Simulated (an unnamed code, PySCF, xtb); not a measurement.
Reaction R1 + R2 → P1, each structure at its B3LYP-D3(BJ)/def2-SVP stationary point, reached from a drawn start (curvature not checked).
R1: CH6O4Si (SMILES OC[Si](O)(O)O), charge 0, multiplicity 1.
P1, CH8O5Si (SMILES O.OC[Si](O)(O)O) (charge 0, multiplicity 1):
```xyz
15

O     -1.123     1.282     0.926
C     -1.106     0.874    -0.444
Si     0.555     0.050    -0.789
O      0.370    -1.595    -0.510
O      1.587     0.771     0.295
O      1.195     0.142    -2.316
H     -1.146     0.456     1.458
H     -1.204     1.783    -1.062
H     -1.968     0.231    -0.705
H      1.022    -2.175    -0.923
H      1.041     1.304     0.902
H      1.770     0.898    -2.486
O     -0.701    -1.225     1.998
H      0.128    -1.140     2.490
H     -0.420    -1.658     1.166
```
R2, H2O (SMILES O) (charge 0, multiplicity 1):
```json
[
 {"atom": "O", "x (Å)": "0.0000", "y (Å)": "0.0000", "z (Å)": "0.4007"},
 {"atom": "H", "x (Å)": "0.0000", "y (Å)": "0.7570", "z (Å)": "-0.2004"},
 {"atom": "H", "x (Å)": "0.0000", "y (Å)": "-0.7570", "z (Å)": "-0.2004"}
]
```

P less R. No zero-point or thermal terms. One arrangement of each flexible species, with no search for the lowest. No counterpoise correction.

The values were computed with the unnamed code; PySCF for the D3/D4 terms; xtb for the GFN methods. All values are computed, each at the level named.

Task: One of these levels gives -6.58 kcal/mol for the reaction energy. Which?
(A) PBE-D4/def2-TZVPPD
(B) GFN1-xTB
(C) HF/aug-cc-pV(T+d)Z

Result: B, GFN1-xTB. The others give -2.24 (HF/aug-cc-pV(T+d)Z), -10.47 (PBE-D4/def2-TZVPPD)
